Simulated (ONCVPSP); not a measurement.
# Logarithmic derivatives: No, ONCV

* Element: No (Z = 102)
* Generator: ONCVPSP 4.0.1
* Type: optimised norm-conserving Vanderbilt (ONCV)
* Functional: PBEsol
* Relativity: scalar-relativistic
* Frozen core: [Xe] 4f14 5d10
* Valence charge: 24
* Reference configuration: 5f14 6s2 6p6 6d0.5 7s1.5
* Partial waves: 6s+7s: rc 1.95 bohr, ncon 4, nbas 8, qcut 4.5 1/bohr, 2 projectors; 6p: rc 1.50 bohr, ncon 5, nbas 8, qcut 5.2 1/bohr, 3 projectors, debl 3.9 Ha; 6d: rc 4.00 bohr, ncon 4, nbas 9, qcut 3 1/bohr, 2 projectors, debl 3.5 Ha; 5f: rc 1.35 bohr, ncon 4, nbas 9, qcut 10.6 1/bohr, 1 projector
* Local potential: polynomial inside 0.95 bohr (lpopt 3, dvloc0 6 Ha)
* Core correction: none

The phase is arctan(r·R′/R) of the radial function R(r), unwrapped; energies in Ha, scanned from -4 to 5 Ha. A pole is an energy at which the radial function vanishes at the test radius. The pseudo phase is shifted by a multiple of π to meet the all-electron one at the reference energy, and phase errors are pseudo minus all-electron; the curves can meet again beyond the range given. Levels narrower than the energy grid can be missing from the lists of poles. Where the grid stepped over a known ghost or core level, its pole and its step of π were put in at the level’s energy.

```tsv
channel	radius (bohr)	reference energy (Ha)	poles, all-electron	poles, pseudo	unbroken range about the reference energy with phases within 0.05 rad	phase error 1 Ha above the reference energy (rad)
s	1.98	-0.16	-2.08, 4.99	-2.08, -1.76, 4.89	above -1.8	+0.003
p	1.52	-0.95	2.25	2.25	the whole range	-0.000
d	4.06	-0.02	0.14, 1.40, 3.53	0.20, 2.37, 3.53	-0.1 to 0.1	+2.528
f	1.37	-0.22	0.86	0.89	below 3.0	+0.005
```

Note: ghosts flagged at negative energy: s at -48.0 eV, p at -3776.1 eV; GHOST(+) flagged for d at 67.1 eV, p at 270.5 eV. A true bound ghost makes a file unfit for plane-wave use.

Phases in the d channel:

| E (Ha) | all-electron | pseudo |
| --- | --- | --- |
| -3.98 | 1.475 | 1.476 |
| -3.50 | 1.468 | 1.469 |
| -3.02 | 1.459 | 1.461 |
| -2.54 | 1.448 | 1.451 |
| -2.06 | 1.432 | 1.437 |
| -1.58 | 1.409 | 1.416 |
| -1.10 | 1.370 | 1.383 |
| -0.62 | 1.281 | 1.310 |
| -0.14 | 0.474 | 0.591 |
| 0.34 | -1.898 | -1.661 |
| 0.82 | -4.419 | -1.893 |
| 1.30 | -4.686 | -2.904 |
| 1.78 | -4.825 | -4.380 |
| 2.26 | -5.967 | -4.631 |
| 2.74 | -7.706 | -7.732 |
| 3.22 | -7.815 | -7.818 |
| 3.70 | -7.873 | -7.875 |
| 4.18 | -7.944 | -8.015 |
| 4.66 | -8.261 | -10.789 |

The ONCVPSP run behind this took 7.8 s (wall time) on one thread (processor not recorded).
